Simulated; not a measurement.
A set of 12 reactions (group exchange), with CCSD(T)/CBS values in kJ/mol:

```
                                                                   reaction     ΔE
                                `BCSCF` + `C[SiH2]F` → `BC[SiH2]F` + `CSCF`  -12.3
                                  `N=C(F)BS` + `S=CS` → `S=CBS` + `N=C(F)S`   35.2
                                           `FBBCl` + CH₃OH → `OCBBCl` + H–F  123.4
                            `O=C([SiH3])C(F)F` + CH₄ → `CC(=O)C(F)F` + SiH₄   -3.5
                                             `BrCBr` + `BN` → `NBCBr` + HBr  -84.9
          `CC#[C][GeH2][OH]` + `NCC(F)F` → `N[CH2][GeH2][OH]` + `CC#CC(F)F`   66.2
          `[CH3][SnH]([CH3])[CH3]` + `C#C` → `C#[C][SnH]([CH3])[CH3]` + CH₄  -47.2
               `[AlH2][Br]` + `FCC1=C(F)N1` → `F[CH2][AlH][Br]` + `FC1=CN1`    3.5
                                  `C#C[TeH]` + `C#CN` → `NC#C[TeH]` + `C#C`   -7.3
                                `CC[SiH2]I` + SiH₄ → `[SiH3]C[SiH2]I` + CH₄  -60.9
`[BH2][Ga]([OH])[F]` + `O[SiH2][SiH3]` → `B[SiH](O)[SiH3]` + `[OH][GaH][F]`   19.6
                                          `CSB(C)O` + CH₄ → `CSB(C)C` + H₂O  116.4
```

Isolated molecules relaxed with PBE0-D4/def2-TZVP; ΔE leaves out vibrations. CCSD(T)/CBS is the MP2 limit (def2-TZVPP, def2-QZVPP) plus CCSD(T) − MP2 in def2-TZVPP, frozen cores. This one scheme is used for every species. Functionals use def2-TZVPP. B3LYP here is the variant with VWN-RPA as its local correlation; programs differ in this. def2 core potentials past Kr. For Br, Ga, Ge, I, Sn, Te outer-core shells are correlated without core-valence functions, which leaves a few kJ/mol of doubt a bond. Scalar relativity is left out up to krypton. One conformer a species, not always the lowest. Close contacts that the SMILES don't draw, and that count in the energies: B···O 1.69 Å in `OCBBCl`.

Give the mean, mean absolute and largest difference (level minus CCSD(T)/CBS, kJ/mol) for: r2SCAN-D4, ωB97X-V, ωB97M-V, PBE, r2SCAN, PBE0, B3LYP, HF/def2-TZVPP, MP2/def2-TZVPP, CCSD(T)/def2-TZVPP, HF/def2-QZVPP, MP2/def2-QZVPP, SCS-MP2/def2-QZVPP, HF/CBS(def2). (Estimate.)

The calculation gave: 
| level | mean | mean absolute | largest |
| --- | --- | --- | --- |
| r2SCAN-D4 | -0.2 | 3.9 | -9.2 |
| ωB97X-V | 1.5 | 3.1 | 7.0 |
| ωB97M-V | 0.5 | 1.6 | 6.1 |
| PBE | -0.1 | 5.0 | -11.4 |
| r2SCAN | 0.2 | 3.7 | 9.0 |
| PBE0 | -0.1 | 3.1 | 7.2 |
| B3LYP | 4.1 | 5.7 | 22.3 |
| HF/def2-TZVPP | 8.3 | 11.8 | 60.4 |
| MP2/def2-TZVPP | 0.0 | 2.9 | 7.1 |
| CCSD(T)/def2-TZVPP | 0.5 | 2.2 | 4.5 |
| HF/def2-QZVPP | 8.1 | 11.6 | 61.7 |
| MP2/def2-QZVPP | -0.4 | 2.0 | -6.1 |
| SCS-MP2/def2-QZVPP | 1.8 | 2.9 | 6.9 |
| HF/CBS(def2) | 8.1 | 11.6 | 61.8 |

The largest T1 diagnostic in the set is 0.018, for `S=CS` (customary mark 0.02).

CCSD(T)/CBS is a level of theory with its own doubt, and the functionals carry their triple-zeta basis error, so these figures describe this set and don't rank the functionals.

Wall-clock times of runs on species here (2 to 14 atoms): PBE0-D4/def2-TZVPP single point (43 runs), 0.15 to 4.1 s each on 2 to 4 threads, plus one NVIDIA H100 GPU for one of the runs; B97M-V/def2-TZVPP single point (33 runs), 0.45 to 14 s each on 2 to 4 threads; MP2/def2-QZVPP single point (32 runs), 3.3 to 43 s each on 2 to 4 threads, plus one NVIDIA H100 GPU for one of the runs; CCSD(T)/def2-TZVPP single point (43 runs), 0.25 s to 8.5 min each on 2 to 4 threads, plus one NVIDIA H100 GPU for 4 of the runs. They ran on various AMD EPYC, Arm Neoverse and Intel Xeon processors (where recorded). Some hosts and some GPUs were shared, so the times are rough. The program was a development build.
